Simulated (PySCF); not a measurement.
Level of theory: PySCF 2.14.0 with TPSSh-D3(BJ)/def2-TZVP // CAM-B3LYP-D3(BJ)/def2-SVP. Isolated molecules, 0 K electronic values unless said otherwise. One relaxed conformer stands for a flexible species; it need not be the lowest. Excitations are Tamm–Dancoff values on a coarser integration grid. The basis has no diffuse functions, so Rydberg states are missing or too high.

Reference species (SMILES): `C[N](C)[In]([N](C)C)[N](C)C` (neutral, multiplicity 1).

| Property | Result |
|---|---|
| S1–T1 gap (TDA) | 0.32 eV |
| LUMO | -1.01 eV |

Changed species: `C[N](C)[In]([F])[N](C)C` (C–N–In–F torsion 180°, F–In–N–C torsion 180°) (2 of 3 F replaced by N(CH3)2; the reference has 3 of 3 F replaced by N(CH3)2).

Task: Give the shifts of the S1–T1 gap (TDA) and LUMO.

Result: the S1–T1 gap (TDA) rises by 0.04 eV, to 0.36 eV; the LUMO falls by 0.62 eV, to -1.63 eV.
